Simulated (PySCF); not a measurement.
Several species in one continuum solvent.

Level: wB97X-D/def2-SVPD in PySCF, non-relativistic, each on one gas-phase PBE0-D3(BJ)/def2-SVP geometry that isn't relaxed in the solvent. The solvent is an IEF-PCM continuum (cavity from Bondi-type radii × 1.2). Only the electrostatic response of the medium enters.

**Question.** Order them by E(solvent) − E(gas) in cyclohexane (ε = 2.017), most negative first (kcal/mol).
A. ethylidenecyclopropane (`CC=C1CC1`)
B. `[CH3:1][CH2:2][CH2:3][C@H:4]([CH3:5])[C:6]([NH2:7])=[O:8]` with C1–C2–C3–C4 180°, C2–C3–C4–C5 -173°, C3–C4–C6–N7 -135°, C4–C6–N7–H 3° and -177°
C. `[CH3:1][N:2]([CH:3]=[O:4])[C:5]([CH3:6])([CH3:7])[CH3:8]` with C1–N2–C3–O4 0°
D. `CB(B)C`
E. `[CH3:1][O:2]/[CH:3]=[C:4](/[CH3:5])[C@@H:6]([CH3:7])[NH2:8]` with C1–O2–C3–C4 158°, C3–C4–C6–C7 108°, C4–C6–N8–H -178° and 65°

**Answer.** B (-3.6), C (-3.0), E (-2.1), A (-0.6), D (-0.4).

```csv
SMILES,charge,ΔE (kcal/mol),polarisation term (kcal/mol),HOMO shift (eV),dipole gas (D),dipole solvent (D),atoms,"lowest singlet, gas (eV)","lowest singlet, solvent (eV)"
CCC[C@H](C)C(N)=O,0,-3.6,-3.9,-0.08,3.68,4.21,21,5.75,5.84
CN(C=O)C(C)(C)C,0,-3.0,-3.3,+0.01,4.50,5.06,21,5.68,5.77
CO/C=C(/C)[C@@H](C)N,0,-2.1,-2.2,-0.01,1.83,2.03,21,6.21,6.23
CC=C1CC1,0,-0.6,-0.7,0.00,0.14,0.17,13,6.94,6.92
BB(C)C,0,-0.4,-0.4,+0.05,0.69,0.76,12,4.68,4.65
```

The polarisation term is half the interaction of the solute with the induced surface charges. Singlets are vertical TDDFT energies (frozen core, non-equilibrium response), the lowest in each medium.

Note: wB97X-D ran without an empirical dispersion term, which enters the total energy and its gradient alone.

Time and hardware: 10 timed runs behind this (TDDFT wB97X-D/def2-SVPD; inputs of 12 to 21 atoms) took 18 s to 1.7 min of wall time each (median 68 s), on one thread of Arm Neoverse V1 (where recorded). Some hosts were shared with other jobs.
